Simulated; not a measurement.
Ionisation ladder of fermium, from Fm to Fm11+. Each ion is in the ground configuration listed by NIST, and IE = E(next ion) - E(this ion). Method: Dirac Kohn-Sham, BLYP, spin-unpolarised, spherical densities, point nucleus; open shells fill j = l - 1/2 first; computed with a radial shooting solver on a logarithmic mesh with Libxc functionals.

species  configuration  IE, Delta-SCF (eV)  -e(HOMO) (eV)   HOMO  IE, NIST (eV)       kind  error (eV)
Fm       [Rn] 5f12 7s2               6.753          3.634  5f7/2            6.5  semi-emp.      +0.253
Fm+      [Rn] 5f12 7s1              12.785          9.655  7s1/2           12.4  semi-emp.      +0.385
Fm2+         [Rn] 5f12              25.647         18.357  5f7/2           23.2  semi-emp.      +2.447
Fm3+         [Rn] 5f11              41.346         33.235  5f7/2           39.3  semi-emp.      +2.046
Fm4+         [Rn] 5f10              58.470         49.692  5f7/2             55     theory      +3.470
Fm5+          [Rn] 5f9              76.802         67.448  5f7/2             74     theory      +2.802
Fm6+          [Rn] 5f8              96.204         86.334  5f7/2             93     theory      +3.204
Fm7+          [Rn] 5f7              116.58         106.23  5f7/2            120     theory        -3.4
Fm8+          [Rn] 5f6              140.65         127.68  6p3/2            136     theory        +4.6
Fm9+          [Rn] 5f5              163.00         145.45  6p3/2            162     theory        +1.0
Fm10+         [Rn] 5f4              146.90         163.79  6p3/2            185     theory       -38.1
Fm11+     [Hg] 5f7 6p2              188.62         177.12  5f7/2            209     theory       -20.4

Reference values: NIST Atomic Spectra Database (exp. = measured, semi-emp. = semi-empirical, theory = theoretical value adopted there). The ionisation energy per charge of the ion left behind rises most, in proportion, at Fm2+ ([Rn] 5f12), from 6.392 to 8.549 eV. Against the entries that are not theoretical the mean signed error is +5.7 % and the largest +10.5 %. Spin polarisation and multiplet splitting are left out, so open shells lie too high by an amount that depends on their filling. Where the value falls from one ion to the next, the NIST configurations are not the lowest of this model.

Beside tabulated values, note that spin-unpolarised runs miss the spin-polarisation part of the exchange energy of open shells.

Run times: 13 timed runs behind this took 0.26 to 5.5 s of wall time each (median 0.28 s), on one thread (processor not recorded).
